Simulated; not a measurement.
input.yaml

```yaml
crystal:
  periodic: [false, false, false]
  atoms:
    - { symbol: Ga, position_ang: [0.0, 0.0, 0.0] }
    - { symbol: Cl, position_ang: [0.0, 0.0, 2.59] }
    - { symbol: "N", position_ang: [1.6714, 0.0, -0.965] }
    - { symbol: H, position_ang: [2.138, -0.9179, -1.2168] }
    - { symbol: H, position_ang: [2.1227, 0.9179, -1.2432] }
    - { symbol: O, position_ang: [-1.5501, 0.0, -0.895] }
    - { symbol: H, position_ang: [-2.0598, -0.8467, -0.6865] }
    - { symbol: S, position_ang: [0.1152, 2.4362, 0.8104] }
    - { symbol: H, position_ang: [0.6677, 2.4753, 2.0961] }
    - { symbol: H, position_ang: [0.0692, 1.464, 2.0775] }
basis:
  gaussian: { orbitals: def2-SVP }
hamiltonian:
  xc: pbe0
relax:
  f_tol: 0.15
  max_steps: 25
  restrain:
    - { distance: [0, 7], at: 3.47, k: 30.0 }
    - { distance: [9, 1], at: 2.57, k: 30.0 }
    - { distance: [0, 1], at: 2.24, k: 30.0 }
    - { distance: [9, 7], at: 1.4, k: 30.0 }
```

Command:

```bash
$ dft run input.yaml --threads 4 --pin off --max-ram 5120MiB --backend cpu --events-out ev --progress --plain --runs-dir out
```

Hardware: 4 threads of Intel(R) Xeon(R) Platinum 8488C (Sapphire Rapids), with other jobs on the host.

Q: Roughly how long does this run take, and how much memory?

A: 25 s, with a peak of 0.35 GiB, for 14 ionic steps.
